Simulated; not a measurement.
Initial-state core-level shifts of neutral meitnerium when its valence configuration changes from [Rn] 5f14 6d7 7s2. All-electron calculation, scalar-relativistic Kohn-Sham, PBE, spin-polarised, spherical densities, finite nucleus; open shells are filled with parallel spins first (spin-orbit coupling, left out, can overturn this in heavy ions); Fermi nuclear charge, rms radius 6.02 fm (estimated from 0.836 A^(1/3) + 0.57 fm). Program: a radial shooting solver on a logarithmic mesh with Libxc functionals. Shifts are changes of the shell-averaged eigenvalues in eV (positive: less bound); the change of the density at the nucleus, which sets a Mossbauer isomer shift, is in e/bohr^3, on a base of 3.075e+07.

valence                    1s       4p       4f       6s  density at nucleus
5f14 6d8 7s1           +1.401   +1.460   +1.459   +1.455               -1142
5f14 6d6.5 7s2 7p0.5   -1.903   -1.922   -1.922   -1.913                +135
5f14 6d7 7s1 7p1       -2.092   -2.073   -2.073   -2.073               -1006
5f14 6d7 7s1.5 7p0.5   -1.121   -1.111   -1.111   -1.110                -478
5f13 6d7 7s2 7p1      -11.668  -12.543  -12.632   -8.064                +937
5f14 6d6 7s2 7p1       -3.746   -3.785   -3.785   -3.758                +268
5f13 6d8 7s2           -7.676   -8.513   -8.602   -4.083                +650
5f14 6d7.5 7s1.5       +0.715   +0.745   +0.744   +0.741                -579
5f12 6d7 7s2 7p2      -23.675  -25.449  -25.634  -16.159               +1909

Cost: 10 timed runs behind this took 0.4 to 0.42 s of wall time each (median 0.41 s), on one thread (processor not recorded).
